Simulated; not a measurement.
Results of a calculation; reference values are marked as such.
The arsenic ion As3+, configuration [Ar] 3d9.5 4s2 4f0.5 (fractional occupations, a model configuration). Level of theory: Dirac Kohn-Sham, PBE, spin-unpolarised, spherical densities, point nucleus; open shells fill j = l - 1/2 first (a radial shooting solver on a logarithmic mesh with Libxc functionals).

Normalised radial functions P(r) = r R(r) (large component), r in bohr:

r	4p3/2	4f5/2
0.003138	0.0013	0.0000
0.004185	0.0022	0.0000
0.005627	0.0039	0.0000
0.007505	0.0068	0.0000
0.01001	0.0115	0.0000
0.01346	0.0196	0.0000
0.01795	0.0322	0.0000
0.02413	0.0523	0.0000
0.03219	0.0810	0.0000
0.04293	0.1200	0.0000
0.05772	0.1683	0.0000
0.07698	0.2137	0.0001
0.1035	0.2374	0.0002
0.138	0.2077	0.0004
0.1841	0.0985	0.0011
0.2475	-0.0926	0.0025
0.3302	-0.2919	0.0055
0.4404	-0.3892	0.0113
0.5921	-0.2761	0.0228
0.7897	0.0427	0.0438
1.062	0.4561	0.0840
1.416	0.7510	0.1526
1.889	0.7886	0.2574
2.539	0.5631	0.3889
3.387	0.2697	0.4912
4.517	0.0795	0.4965
6.073	0.0116	0.3503
8.1	0.0008	0.1556
10.89	0.0000	0.0345
14.52	0.0000	0.0034

4p3/2 (empty): eigenvalue -36.489 eV, 2 radial nodes at r = 0.217, 0.765 bohr, <r> = 1.94 bohr, 90 % of the charge inside 2.86 bohr. 4f5/2: eigenvalue -10.862 eV, 0 radial nodes, <r> = 4.46 bohr, 90 % of the charge inside 6.58 bohr.

Cost: the calculation behind this needed 0.17 s (wall time) on one thread (processor not recorded).
